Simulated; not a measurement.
A set of 12 reactions (group exchange), with CCSD(T)/CBS values in kJ/mol:

```
                                                                              reaction      ΔE
        `N[Si](N)(O)O[SiH3]` + `S[CH2][SbH2]` → `[SiH3][CH](S)[SbH2]` + `N[Si](N)(O)O`   100.5
          `[CH3][GeH2][C]1=CC1` + `[BH2][AlH2]` → `[BH2][AlH][CH3]` + `[GeH3][C]1=CC1`   -11.9
                            `C[Se][AlH][OH]` + `ClBCl` → `C[Se]B(Cl)Cl` + `[OH][AlH2]`    48.1
                           `CC[CH2][AlH][F]` + `O=C=NCF` → `O=C=[N][AlH][F]` + `CCCCF`  -185.2
                         `CO[SiH2]S[SiH](F)F` + `C=CC` → `C=CC[SiH](F)F` + `CO[SiH2]S`    66.0
`[SiH3][CH]1[S][GeH2]1` + `B[SiH2][SiH3]` → `B[SiH2][SiH2][SiH3]` + `[CH2]1[S][GeH2]1`     4.7
                                          `N[SiH2][TeH]` + `CBS` → `N[SiH2]CBS` + H₂Te    49.9
                                               `FC[SiH2]CI` + BH₃ → `B[SiH2]CF` + `CI`    22.8
                                 `[SiH3]CC[SiH3]` + `CBO` → `CB(O)[SiH3]` + `CC[SiH3]`    15.7
                 `[NH2][Sc]([NH2])[Cl]` + `CN(C)C` → `C[N](C)[Sc]([NH2])[NH2]` + `CCl`   138.5
                `[OH][AlH][Cl]` + `CCC(C)(CC)CC` → `C[CH2][Al]([OH])[Cl]` + `CCC(C)CC`   -25.6
       `O/C([SiH3])=C\Cl` + `C=[N][GaH][CH3]` → `[CH3][GaH]/[N]=C\[SiH3]` + `O/C=C\Cl`     9.0
```

Calculated with an electronic-structure code (gas phase, PBE0-D4/def2-TZVP geometries, no zero-point term in ΔE). CCSD(T)/CBS adds triple-zeta CCSD(T) − MP2 to the extrapolated MP2 energy (def2 sets, frozen cores). This one scheme is used for every species. Double bonds are as drawn, so ΔE can hold a change between cis and trans. DFT in def2-TZVPP. B3LYP here is the variant with VWN-RPA as its local correlation; programs differ in this. Elements past krypton have def2 core potentials. For Ga, Ge, I, Sb, Sc, Se, Te outer-core shells are correlated without core-valence functions, which leaves a few kJ/mol of doubt a bond. Scalar relativity is left out up to krypton. One conformer a species, not always the lowest.

(1) Give the mean, mean absolute and largest difference (level minus CCSD(T)/CBS, kJ/mol) for: PBE-D4, r2SCAN-D4, B3LYP-D4, B2PLYP, PBE, PBE0, B3LYP, HF/def2-TZVPP, MP2/def2-TZVPP, SCS-MP2/def2-TZVPP, CCSD/def2-TZVPP, MP2/def2-QZVPP, SCS-MP2/def2-QZVPP, CCSD/CBS(def2). (Estimate.)

The largest T1 diagnostic in the set is 0.016, for `O=C=[N][AlH][F]` (customary mark 0.02).

CCSD(T)/CBS is a level of theory with its own doubt, and the functionals carry their triple-zeta basis error, so these figures describe this set and don't rank the functionals.

Answers

(1) The program gave:
```
             level  mean  mean absolute  largest
            PBE-D4  -4.9            9.1     22.8
         r2SCAN-D4  -1.9            4.5     -9.1
          B3LYP-D4  -1.2            3.7     -9.2
            B2PLYP  -0.5            3.8    -12.9
               PBE  -5.7           10.6     22.8
              PBE0  -3.3            7.6    -16.4
             B3LYP  -2.5            8.0    -24.2
     HF/def2-TZVPP   4.2           12.4     35.2
    MP2/def2-TZVPP   2.3            4.0      8.2
SCS-MP2/def2-TZVPP   2.2            3.7      7.3
   CCSD/def2-TZVPP   0.1            3.5      8.1
    MP2/def2-QZVPP   2.5            4.1      9.4
SCS-MP2/def2-QZVPP   2.4            3.2      7.4
    CCSD/CBS(def2)   0.3            2.1      5.2
```

Wall times of runs on species here (3 to 26 atoms): PBE-D4/def2-TZVPP single point (48 runs), 0.3 to 15 s each on 2 to 6 threads, plus one NVIDIA H100 GPU for 7 of the runs; B3LYP-D4/def2-TZVPP single point (48 runs), 0.35 to 11 s each on 2 to 6 threads, plus one NVIDIA H100 GPU for 7 of the runs; r2SCAN-D4/def2-TZVPP single point (48 runs), 0.6 to 13 s each on 2 to 6 threads, plus one NVIDIA H100 GPU for 7 of the runs; PBE0-D4/def2-TZVP relaxation (48 runs), 1.4 s to 2.1 min each on 2 to 6 threads, plus one NVIDIA H100 GPU for 9 of the runs; CCSD(T)/def2-QZVPP single point (10 runs), 3 s to 3.7 min each on 2 to 4 threads, plus one NVIDIA H100 GPU for 3 of the runs; PBE0-D4/def2-TZVP vibrational analysis (33 runs), 1.5 s to 5.9 min each on 2 to 4 threads, plus one NVIDIA H100 GPU for 2 of the runs. They ran on various AMD EPYC, Arm Neoverse and Intel Xeon processors (where recorded). Some hosts and some GPUs were shared, and the program was a development build.
